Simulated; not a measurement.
Reactions of CH4FGaO2, SMILES `OC[O][GaH][F]`.

Program: an electronic-structure code. Geometries: PBE0-D4/def2-TZVP. ΔE: electronic, gas phase. CCSD(T)/CBS is the MP2 limit (def2-TZVPP, def2-QZVPP) plus CCSD(T) − MP2 in def2-TZVPP, frozen cores. This one scheme is used for every species, atoms too. For atomizations the MP2-based limit and the directly extrapolated one differ by several kJ/mol either way, and by 10 to 25 for some Ge, Se and Sn compounds, so smaller differences from it don't rank the levels. Functionals use def2-TZVPP. Open shells (•) are unrestricted, without spin–orbit coupling. Spin–orbit coupling would lower the free atoms: a little for C, F, O; clearly for Ga. For Ga outer-core shells are correlated without core-valence functions, so the limit isn't a true one: a few kJ/mol of doubt a bond, and 10 to 20 or more in all where bonds break to atoms. Scalar relativity is left out up to krypton. One conformer a species, not always the lowest. Close contacts that the SMILES don't draw, and that count in the energies: Ga···O 2.12 Å in `OC[O][GaH][F]`; O···Ga 2.20 Å in `[CH3][GaH][O]CO`.

| reaction | CCSD(T)/CBS(def2) (kcal/mol) |
| --- | --- |
| `OC[O][GaH][F]` + H₂S → `[F][GaH][SH]` + `OCO` | -1.6 |
| `OC[O][GaH][F]` → C• + F• + Ga• + 4 H• + 2 O• | 780.7 |
| `OC[O][GaH][F]` + `O[SiH2]F` → `OCO[SiH2]F` + `[OH][GaH][F]` | ? |
| `OC[O][GaH][F]` + `C#CS` → `C#C[S][GaH][F]` + `OCO` | -0.3 |
| `OC[O][GaH][F]` + CH₄ → `[CH3][GaH][O]CO` + H–F | ? |
| `OC[O][GaH][F]` + CH₄ → `[CH3][GaH][F]` + `OCO` | ? |
| `OC[O][GaH][F]` + `O[SiH3]` → `[F][GaH][O][SiH3]` + `OCO` | 1.9 |
| `OC[O][GaH][F]` + CH₄ → `CC[O][GaH][F]` + H₂O | 3.0 |
| `OC[O][GaH][F]` + `C=C` → `C=[CH][GaH][F]` + `OCO` | 20.3 |
| `OC[O][GaH][F]` + `BS` → `BSCO` + `[OH][GaH][F]` | 3.9 |

(1) Fill in the missing values. (Estimate.)

Largest T1 diagnostic: 0.015, for `BS`.

## Answers

(1) Computed: `OC[O][GaH][F]` + `O[SiH2]F` → `OCO[SiH2]F` + `[OH][GaH][F]`: +8.1 kcal/mol; `OC[O][GaH][F]` + CH₄ → `[CH3][GaH][O]CO` + H–F: +27.8 kcal/mol; `OC[O][GaH][F]` + CH₄ → `[CH3][GaH][F]` + `OCO`: +22.7 kcal/mol.

Wall times of runs on species here (2 to 12 atoms): PBE0-D4/def2-TZVPP single point (21 runs), 0.15 to 3.9 s each on 2 to 4 threads; PBE0-D4/def2-TZVP relaxation (21 runs), 0.6 s to 2 min each on 2 to 4 threads, plus one NVIDIA H100 GPU for one of the runs; MP2/def2-QZVPP single point (12 runs), 4.3 to 32 s each on 2 to 4 threads; PBE0-D4/def2-TZVP vibrational analysis (19 runs), 0.8 s to 3.6 min each on 2 to 4 threads, plus one NVIDIA H100 GPU for one of the runs. They ran on various AMD EPYC, Arm Neoverse and Intel Xeon processors (where recorded). Some hosts and some GPUs were shared with other jobs. The program was a development build.
